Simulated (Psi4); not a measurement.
Psi4 was given this input:
```
memory 2 GB

molecule mol {
0 1
  B    -0.090487    0.092872    0.927080
  F    -1.151020   -0.738058    0.813472
  O     0.404771    0.734694   -0.149212
  C    -0.106613    0.534408   -1.455182
  C     0.471069   -0.722512   -2.095410
  H    -1.199838    0.464912   -1.423202
  H     0.179244    1.422063   -2.028590
  H     0.172967   -1.597779   -1.523390
  H     0.103186   -0.820712   -3.113197
  H     1.556841   -0.668485   -2.111611
  N     0.462118    0.275115    2.194987
  H     0.096209   -0.175587    3.012328
  H     1.243272    0.879018    2.363356
}

set basis def2-svpd
set reference rhf

energy('scf')
print_variables()
```

**Question.** Give the total energy at the level HF/def2-SVPD (Psi4 1.11).

**Answer.** -333.180378 Ha

**Question.** What dipole moment does HF/def2-SVPD give?

**Answer.** 0.78 D

**Question.** Give the nuclear repulsion energy at the level HF/def2-SVPD.

**Answer.** 240.1008 Eh

**Question.** What is the computed number of basis functions (HF/def2-SVPD)?

**Answer.** 182
